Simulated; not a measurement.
Species: Cn I. Configuration: [Rn] 5f14 6d10 7s2 (a chosen configuration; the ground configuration is not known).

All-electron calculation, scalar-relativistic Kohn-Sham, exchange-only B88, spin-polarised, spherical densities, finite nucleus; Fermi nuclear charge, rms radius 6.07 fm (estimated from 0.836 A^(1/3) + 0.57 fm). Program: a radial shooting solver on a logarithmic mesh with Libxc functionals.

Energy parts (eV):
| part | energy |
|---|---|
| total | -1276335.11 |
| kinetic | 1689128.85 |
| electron-nucleus | -3401887.72 |
| Hartree | 454871.63 |
| exchange | -18447.87 |

Orbitals (lengths in bohr, moments of r in powers of bohr; <r^-3> diverges for s and p1/2; r(max) is where P^2 peaks):
\begin{tabular}{lrrrrr}
orbital & occ. & eigenvalue (eV) & <r^4> & r(max) & <r^-3> \\ \hline
1s & 2 & -192159.1 & 6.222e-08 & 0.005270 & - \\
2s & 2 & -39111.24 & 7.571e-06 & 0.03430 & - \\
2p & 6 & -29389.62 & 9.211e-06 & 0.03185 & 116200 \\
3s & 2 & -10473.88 & 0.0002699 & 0.09934 & - \\
3p & 6 & -7880.461 & 0.0004014 & 0.1079 & 30570 \\
3d & 10 & -6303.991 & 0.0003245 & 0.08950 & 2682 \\
4s & 2 & -2983.650 & 0.005038 & 0.2203 & - \\
4p & 6 & -2144.609 & 0.008209 & 0.2467 & 8872 \\
4d & 10 & -1544.935 & 0.01000 & 0.2496 & 734.0 \\
4f & 14 & -988.0904 & 0.009097 & 0.2103 & 172.2 \\
5s & 2 & -767.7998 & 0.07293 & 0.4390 & - \\
5p & 6 & -488.6830 & 0.1338 & 0.5033 & 2533 \\
5d & 10 & -270.6177 & 0.2303 & 0.5537 & 184.8 \\
5f & 14 & -71.3590 & 0.5752 & 0.6126 & 31.39 \\
6s & 2 & -134.5742 & 1.285 & 0.8714 & - \\
6p & 6 & -60.0792 & 3.394 & 1.060 & 500.3 \\
6d & 10 & -7.0634 & 25.77 & 1.392 & 19.25 \\
7s & 2 & -8.3771 & 81.42 & 2.077 & - \\
\end{tabular}

The highest occupied level is 6d at -7.063 eV. Summed over all electrons, <r^2> = 79.10 bohr^2, which gives a Langevin (diamagnetic) susceptibility term of -62.6 x 10^-6 cm^3/mol. The electron density at the nucleus is 4.056e+07 e/bohr^3 (large components only). The density falls to 0.001 e/bohr^3 at r = 4.34 bohr.

Cost: the calculation behind this took 0.51 s on one thread (processor not recorded).
